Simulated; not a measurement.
Results of a calculation; reference values are marked as such.
All-electron atom: the calcium ion Ca+ in [Ne] 3s2 3p5.5 4s1 5s0.5 (fractional occupations, a model configuration). Code: a radial shooting solver on a logarithmic mesh with Libxc functionals. Model: scalar-relativistic Kohn-Sham, BLYP, spin-polarised, spherical densities, point nucleus; open shells are filled with parallel spins first.

X-ray form factor f0, the Fourier transform of the density (f0(0) = 19):

sin(theta)/lambda (1/angstrom),f0 (electrons)
0.05,18.170
0.1,16.886
0.15,15.549
0.2,14.157
0.25,12.845
0.3,11.649
0.4,9.678
0.5,8.311
0.6,7.407
0.8,6.212
1,5.191
1.25,3.997
1.5,3.036
2,1.913

The run behind this needed 0.21 s of wall time on one thread of Arm Neoverse N1. The host was shared, so the time is rough.
